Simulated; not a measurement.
The strontium ion Sr4+, 34 electrons, occupied as [Ar] 3d9.5 4s2 4p4.5 (fractional occupations, a model configuration). Method: scalar-relativistic Kohn-Sham, PBE, spin-polarised, spherical densities, finite nucleus; open shells are filled with parallel spins first (spin-orbit coupling, left out, can overturn this in heavy ions); Fermi nuclear charge, rms radius 4.224 fm; computed with a radial shooting solver on a logarithmic mesh with Libxc functionals.

Normalised radial functions P(r) = r R(r), r in bohr:

```
   r/bohr * 3d up, o 3d down (the largest magnitude, 1.4, reaches the edge; | marks zero, & curves that meet)
 0.003852 &
 0.005793 &
 0.008642 &
  0.01289 &
  0.01939 &
  0.02892 |&
  0.04315 | &
  0.06489 |    &
   0.0968 |           &
   0.1444 |                        &
   0.2172 |                                         &
    0.324 |                                                      &
   0.4833 |                                                   &
   0.7268 |                                &
    1.084 |            &
    1.617 |  &
    2.432 &
    3.629 &
    5.413 &
```

3d up: eigenvalue -184.36 eV, 0 radial nodes, <r> = 0.491 bohr, 90 % of the charge inside 0.792 bohr. 3d down: eigenvalue -183.10 eV, 0 radial nodes, <r> = 0.491 bohr, 90 % of the charge inside 0.792 bohr.

Time and hardware: the calculation behind this needed 0.17 s of wall time on one thread (processor not recorded).
